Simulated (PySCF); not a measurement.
# $^{33}$S chemical shifts

Rapidly exchanging positions averaged, non-relativistic Hamiltonian, one conformer, isolated molecule. PBE0/pcSseg-1 with gauge-including orbitals; structure optimised with GFN2-xTB; PySCF 2.14.0 with density-fitted response routines.

Shieldings were converted by a linear fit to measured shifts: $^{33}$S: δ = 158.28 − 0.937σ (rms 33.3 ppm, 20 shifts vs sulfate, solution or neat liquid). A few per cent of atoms miss by over 2 rms, more outside the fitted compound classes.

Q: Give the $^{33}$S shifts of `CCC1=CCC[P@]1(C)=S`.

A: 
```tsv
compound	environment	δ (ppm)
CCC1=CCC[P@]1(C)=S	sulfur bonded to P	-520
```

Q: Match the shifts -109, -243, -370, -447, -555 ppm to `S=P12CCC(CC1)CC2`, `C[C@@H]1S[C@H]1C`, `CCc1ccsc1`, `CC1CSC1`, `C=CSCC`.

A: -109: CCc1ccsc1 (aromatic ring sulfur); -243: C=CSCC (sulfide sulfur); -370: CC1CSC1 (sulfide sulfur); -447: C[C@@H]1S[C@H]1C (sulfide sulfur); -555: S=P12CCC(CC1)CC2 (sulfur bonded to P).

Run times: 5 timed runs behind this (PBE0/pcSseg-1 NMR shielding; inputs of 13 to 22 atoms) took 10 s to 1.9 min of wall time each (median 23 s), on one thread of Arm Neoverse N1 or Arm Neoverse V1 (where recorded). Some hosts were shared with other jobs.
